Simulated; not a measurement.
Cn I, configuration [Rn] 5f14 6d10 7s2 (a chosen configuration; the ground configuration is not known).

Calculated with a radial shooting solver on a logarithmic mesh with Libxc functionals: scalar-relativistic Kohn-Sham, exchange-only r2SCAN, spin-unpolarised, spherical densities, finite nucleus; meta-GGA in the generalised Kohn-Sham scheme; Fermi nuclear charge, rms radius 6.07 fm (estimated from 0.836 A^(1/3) + 0.57 fm).

Energy parts (eV):
| part | energy |
|---|---|
| total | -1276425.17 |
| kinetic | 1689451.88 |
| electron-nucleus | -3402450.90 |
| Hartree | 454929.35 |
| exchange | -18355.51 |

Orbitals (lengths in bohr, moments of r in powers of bohr; r(max) is where P^2 peaks):
| orbital | occ. | eigenvalue (eV) | <r^2> | <1/r> | r(max) |
|---|---|---|---|---|---|
| 1s | 2 | -192338.4 | 0.0001406 | 187.1 | 0.005268 |
| 2s | 2 | -39194.77 | 0.002043 | 44.20 | 0.03428 |
| 2p | 6 | -29446.02 | 0.002131 | 31.38 | 0.03184 |
| 3s | 2 | -10517.69 | 0.01330 | 15.75 | 0.09929 |
| 3p | 6 | -7911.445 | 0.01600 | 12.29 | 0.1079 |
| 3d | 10 | -6324.052 | 0.01370 | 11.04 | 0.08954 |
| 4s | 2 | -3007.225 | 0.05943 | 6.872 | 0.2203 |
| 4p | 6 | -2162.428 | 0.07524 | 5.592 | 0.2465 |
| 4d | 10 | -1555.724 | 0.08131 | 4.995 | 0.2494 |
| 4f | 14 | -993.1668 | 0.07365 | 4.628 | 0.2105 |
| 5s | 2 | -775.4557 | 0.2312 | 3.233 | 0.4403 |
| 5p | 6 | -496.9235 | 0.3094 | 2.649 | 0.5038 |
| 5d | 10 | -275.6572 | 0.3970 | 2.267 | 0.5536 |
| 6s | 2 | -136.3950 | 0.9696 | 1.471 | 0.8746 |
| 5f | 14 | -72.4121 | 0.5857 | 1.829 | 0.6117 |
| 6p | 6 | -61.6513 | 1.542 | 1.122 | 1.063 |
| 7s | 2 | -8.6305 | 6.897 | 0.5219 | 2.074 |
| 6d | 10 | -7.3508 | 3.612 | 0.7460 | 1.389 |

The highest occupied level is 6d at -7.351 eV. The electron density at the nucleus is 4.052e+07 e/bohr^3 (large components only).

Run time: the run behind this took 0.22 s of wall time on one thread (processor not recorded).
